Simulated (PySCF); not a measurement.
# Finite-field polarisability of Po²⁺ (polonium, charge +2)

[Xe] 4f14 5d10 6s2 6p2, high-spin 3P determinant. Calculation: PySCF 2.14, in ANO-RCC-VTZP; scalar relativity by spin-free X2C-1e. Frozen: [Xe] 4f14 5d10. Energy changes in a uniform field (μhartree):

| axis | F (au) | HF | MP2 | CCSD | CCSD(T) |
| --- | --- | --- | --- | --- | --- |
| x | 0.0036 | -97.582 | -97.409 | -97.537 | -97.544 |
| x | 0.0072 | -390.337 | -389.645 | -390.154 | -390.182 |
| y | 0.0035 | -98.791 | -98.994 | -99.255 | -99.279 |
| y | 0.007 | -395.236 | -396.049 | -397.090 | -397.187 |

By symmetry the remaining axis equals y.

(1) Derive α along x at CCSD(T) from the two fields.

(2) And the mean polarisability at each level?

Spin-orbit coupling is strong in this species (close to jj coupling), so the high-spin LS determinant is a model state, not a physical level.

The basis has no added diffuse functions, which lowers α.

Results:

(1) With ΔE = −αF²/2 − γF⁴/24, α = −(16 ΔE(F) − ΔE(2F))/(6F²) = 15.05 bohr³.

(2) The components xx, yy, zz at CCSD(T) are 15.05, 16.21, 16.21, the third axis being equal by symmetry to one of the two computed. Means: HF 15.77, MP2 15.78, CCSD 15.82, CCSD(T) 15.82 bohr³.
